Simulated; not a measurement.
BrSi, charge +1, singlet, at a GFN2-xTB geometry (a state made from the parent by changing its charge). Base run: HF/cc-pVDZ.

Input for the program:
Input:
```yaml
crystal:
  periodic: [false, false, false]
  atoms:
    - {symbol: Si, position_ang: [-0.00000000, -0.00000000, -1.52906762]}
    - {symbol: Br, position_ang: [0.00000000, 0.00000000, 0.61162705]}
basis:
  gaussian:
    orbitals: cc-pVDZ
hamiltonian:
  xc: hf
total_charge: 1
```

Variants of this job, named by their change:

```json
[
 {"change": "base", "ΔE vs base (mEh)": "0.000"},
 {"change": "lower_state_search = light", "ΔE vs base (mEh)": "0.000"},
 {"change": "nuclear_model = gaussian", "ΔE vs base (mEh)": "13.220"},
 {"change": "fitting.mean_field = def2-universal-JKFIT", "ΔE vs base (mEh)": "0.044"},
 {"change": "point_charge = charge:0.5 position_ang:3.8514, 1.1934, 0.0981", "ΔE vs base (mEh)": "60.353"},
 {"change": "point_charge = charge:-1.0 position_ang:2.3847, 2.0597, -3.0353", "ΔE vs base (mEh)": "-152.6"},
 {"change": "fitting.mean_field = cc-pVTZ-JKFIT", "ΔE vs base (mEh)": "0.038"},
 {"change": "point_charge = charge:1.0 position_ang:1.1559, 0.4498, 3.418", "ΔE vs base (mEh)": "111.4"},
 {"change": "lower_state_search = full", "ΔE vs base (mEh)": "0.000"},
 {"change": "lower_state_search = off", "ΔE vs base (mEh)": "0.000"},
 {"change": "forces = on", "ΔE vs base (mEh)": "0.000"}
]
```
